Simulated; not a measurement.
`CSS[SiH3]` + `BNC` → `BN(C)[SiH3]` + `CSS` at 400 K and 1 bar (ligand exchange at the Si–S bond).

Calculated with an electronic-structure code (gas phase, PBE0-D4/def2-TZVP geometries, no zero-point term in ΔE). CCSD(T)/CBS is the MP2 limit (def2-TZVPP, def2-QZVPP) plus CCSD(T) − MP2 in def2-TZVPP, frozen cores. Each species was taken in one conformer, which may not be the lowest.

| species | CCSD(T)/CBS energy (Eh) | H − E (kJ/mol) | S (J/(mol·K)) |
| --- | --- | --- | --- |
| `CSS[SiH3]` | -1126.31043 | 205.2 | 382.6 |
| `BNC` | -121.18426 | 222.8 | 289.6 |
| `BN(C)[SiH3]` | -411.47782 | 271.1 | 354.8 |
| `CSS` | -836.00794 | 149.0 | 316.6 |

H − E and S are ideal-gas, rigid-rotor, harmonic terms from PBE0-D4/def2-TZVP, for one conformer and one mirror image of each species. 1 Eh = 2625.50 kJ/mol, R = 8.31446 J/(mol·K).

Q: By hand: ΔE, ΔH, ΔS and ΔG.

A: ΔE = (-411.47782) + (-836.00794) − (-1126.31043) − (-121.18426) = 0.00893 Eh = 23.4 kJ/mol. Δ(H − E) = 271.1 + 149.0 − 205.2 − 222.8 = -7.9, so ΔH = 15.5 kJ/mol. ΔS = 354.8 + 316.6 − 382.6 − 289.6 = -0.8 J/(mol·K). ΔG = 15.5 − 400 × (-0.8)/1000 = 15.8 kJ/mol.

Q: By hand: the equilibrium constant, and the temperature at which ΔG would vanish if ΔH and ΔS stayed fixed.

A: log₁₀ K = −ΔG/(RT ln 10) = -2.1. ΔH and −TΔS have one sign here, so there is no such temperature. One of them is within its doubt of zero, so this could turn.

The number of gas molecules stays the same, so ΔS is small and ΔH decides. A doubt of 5 kJ/mol in ΔE shifts log₁₀ K by 0.7 here. Other conformers and mirror images would add mixing entropy, several J/(mol·K) or more a flexible species. These are equilibria of isolated gas molecules and say nothing of rates. Largest T1 diagnostic: 0.012 (customary marks: 0.02 for closed shells, 0.045 for open ones).

Wall-clock times of runs on species here (7 to 12 atoms): PBE0-D4/def2-TZVPP single point (4 runs), 0.85 to 4.9 s each; MP2/def2-QZVPP single point (4 runs), 4.6 to 41 s each; PBE0-D4/def2-TZVP relaxation (4 runs), 4.7 to 52 s each; CCSD(T)/def2-TZVPP single point (4 runs), 10 s to 11 min each; PBE0-D4/def2-TZVP vibrational analysis (4 runs), 28 s to 3.8 min each. They ran on 2 to 4 threads of Arm Neoverse V2 (where recorded). Some hosts were shared with other jobs. The program was a development build.
